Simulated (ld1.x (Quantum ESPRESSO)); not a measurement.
## Building the PAW potential for bromine (Br) (LDA (PZ), scalar-relativistic).

Input for ld1.x (Quantum ESPRESSO) 7.5:

```
&input
   title='Br', zed=35., rel=1, dft='PZ', iswitch=3,
   config='[Ar] 3d10 4s2 4p3',
   nld=3, rlderiv=1.10, eminld=-21.0, emaxld=5.0, deld=0.1
 /
 &inputp
   pseudotype=3, lpaw=.true., tm=.true., lloc=-1, rcloc=0.30,
   nlcc=.true., new_core_ps=.true., rcore=0.30,
   which_augfun='GAUSS', rmatch_augfun=0.30,
   file_pseudopw='Br.UPF', file_wfcaegen='ae.wfc', file_wfcncgen='nc.wfc', file_beta='beta', file_chi='chi', file_wfcusgen='us.wfc'
 /
6
3S  1  0   2.00   0.00  0.30  0.35  0.0
4S  2  0   2.00   0.00  0.30  0.35  0.0
3P  2  1   6.00   0.00  0.85  1.00  0.0
4P  3  1   3.00   0.00  0.85  1.00  0.0
3D  3  2  10.00   0.00  0.75  1.00  0.0
3D  3  2   0.00  -4.05  0.75  1.00  0.0
 &test
   configts(1)='3s2 3p6 3d10 4s2 4p3'
 /
```

Command:

```bash
ld1.x < Br.in > Br.out
```

Output (shortened: banner, matrices, multipoles, cross overlaps and the repeated all-electron block are left out):

```
[... start of the log left out ...]
     Exc  =    -176.038939 Ry,     -88.019469 Ha,   -2395.131775 eV

     normalization and overlap integrals

     s(1S/1S) =  1.000000  <r> =   0.0428  <r2> =    0.0025  r(max) =   0.0279
     s(2S/2S) =  1.000000  <r> =   0.1898  <r2> =    0.0425  r(max) =   0.1604
     s(2P/2P) =  1.000000  <r> =   0.1656  <r2> =    0.0336  r(max) =   0.1280
     s(3S/3S) =  1.000000  <r> =   0.5524  <r2> =    0.3512  r(max) =   0.4817
     s(3P/3P) =  1.000000  <r> =   0.5646  <r2> =    0.3736  r(max) =   0.4817
     s(3D/3D) =  1.000000  <r> =   0.5892  <r2> =    0.4303  r(max) =   0.4305
     s(4S/4S) =  1.000000  <r> =   1.5868  <r2> =    2.8611  r(max) =   1.3766
     s(4P/4P) =  1.000000  <r> =   1.8490  <r2> =    3.9190  r(max) =   1.5796

     ------------------------ End of All-electron run ------------------------

     --------------------- Generating PAW atomic setup --------------------

      Generating local potential from pseudized AE potential:
      Matching radius rcloc =   0.3000

      Local pseudo, rcloc= 0.300 Estimated cut-off energy=   262.61 Ry

      Computing core charge for nlcc:

       r > 0.30 : true rho core
      Core charge pseudized with two Bessel functions
      Integrated core pseudo-charge :   6.24
      Wfc-us  3S rcutus= 0.348  Estimated cut-off energy=   952.70 Ry
      l=   0 integral=    0.000021281 r(ikk)     0.394416405

 %%%%%%%%%%%%%%%%%%%%%%%%%%%%%%%%%%%%%%%%%%%%%%%%%%%%%%%%%%%%%%%%%%%%%%%%%%%%%%
     Error in routine compute_chi (1):
     chi too large beyond r_c
 %%%%%%%%%%%%%%%%%%%%%%%%%%%%%%%%%%%%%%%%%%%%%%%%%%%%%%%%%%%%%%%%%%%%%%%%%%%%%%

     stopping ...
```

The run stopped because the function χ = (ε − T − V_loc)φ does not vanish beyond the cutoff radius.

The run took about 0.1 s on one core of a shared server CPU.
